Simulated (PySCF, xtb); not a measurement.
C₃H₉FSi₂, SMILES F/C=C(/[SiH3])C[SiH3]. One conformer was computed; it need not be the lowest.

Harmonic wavenumbers (cm⁻¹) from GFN2-xTB (xtb) at its own minimum, in rising order: 49, 78, 104, 131, 205, 239, 256, 432, 448, 507, 528, 551, 578, 711, 745, 764, 773, 775, 786, 788, 794, 806, 848, 1033, 1093, 1192, 1205, 1277, 1470, 1670, 2242, 2249, 2259, 2260, 2276, 2293, 2966, 2981, 3085.

Q: What does PySCF with B3LYP-D3(BJ)/def2-SVP give at its own minimum? (An estimate is asked for; the answer gives what the named calculation found.)

A: 54, 117, 127, 130, 204, 246, 259, 437, 478, 507, 579, 666, 673, 758, 775, 869, 882, 923, 939, 944, 952, 957, 967, 1050, 1157, 1180, 1203, 1356, 1436, 1701, 2214, 2215, 2220, 2227, 2230, 2236, 3038, 3094, 3199. Paired by order, the mean absolute difference is 60 cm⁻¹ and the zero-point energies are 62.1 and 64.6 kcal/mol.
